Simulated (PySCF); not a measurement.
Species: In(SMe2)H3, C₂H₉InS.
Structure used (PBE0-D3(BJ)/def2-SVP), in Å, numbered top down from 1:
```
atom  x, y, z in Å
In1    0.477    0.733   -2.031
S2     0.425    0.631    0.719
C3     0.963   -1.075    0.958
C4    -1.354    0.451    0.958
H5     0.464   -1.741    0.239
H6     0.759   -1.392    1.990
H7     2.046   -1.096    0.779
H8    -1.770   -0.271    0.240
H9    -1.566    0.138    1.990
H10   -1.802    1.438    0.780
H11    2.201    0.671   -2.245
H12   -0.390    2.228   -2.216
H13   -0.421   -0.767   -2.138
```

Computed with PBE0-D3(BJ)/def2-SVP geometry optimisation, gas phase, def2 core potentials past Kr (PySCF 2.14.0).

(1) Which atoms are bound to In1, and at what distances?

(2) List the angles at In1.

(3) Describe the arrangement about In1 in numbers.

(4) What are the other bond lengths?

(5) Give some angles away from the centre.

(6) What are the rotational constants (commonest isotopes, rigid rotor)?

## Answers

(1) 4 atoms: H12 1.738 Å, H11 1.739 Å, H13 1.751 Å, S2 2.752 Å. The nearest atom not counted as bound is H8, at 3.35 Å (others tie with it).

(2) 
| angle | degrees | distance of the outer atoms (Å) |
| --- | --- | --- |
| H11–In1–H12 | 120.8 | 3.02 |
| H12–In1–H13 | 118.4 | 3.00 |
| H11–In1–H13 | 118.0 | 2.99 |
| S2–In1–H11 | 98.1 | 3.46 |
| S2–In1–H12 | 97.4 | 3.44 |
| S2–In1–H13 | 91.1 | 3.29 |

(3) Angles from 91.1° to 120.8°; τ4 = (360° − α − β)/141° = 0.86 with α and β the two widest (0 for a square, 1 for a tetrahedron). The In–H distances aren't all alike: 1.738 to 1.751 Å.

(4) S2–C3, S2–C4 1.804 Å; C3–H5 and 5 like bonds 1.099 Å.

(5) In1–S2–C3 99.3°, C3–S2–C4 100.5°.

(6) A = 5404, B = 1306, C = 1172 MHz: a near-prolate asymmetric top.

Point group: near Cs, missed by 0.11 Å at most; the miss may be what the optimiser left on a soft mode. Charge 0, singlet. Whether it is a minimum is left open (no frequencies).

The run took 53 s of wall time on an Arm Neoverse V1 with one thread, on a shared host, and the process peaked at 0.48 GiB of memory. That covers the optimisation of the geometry.
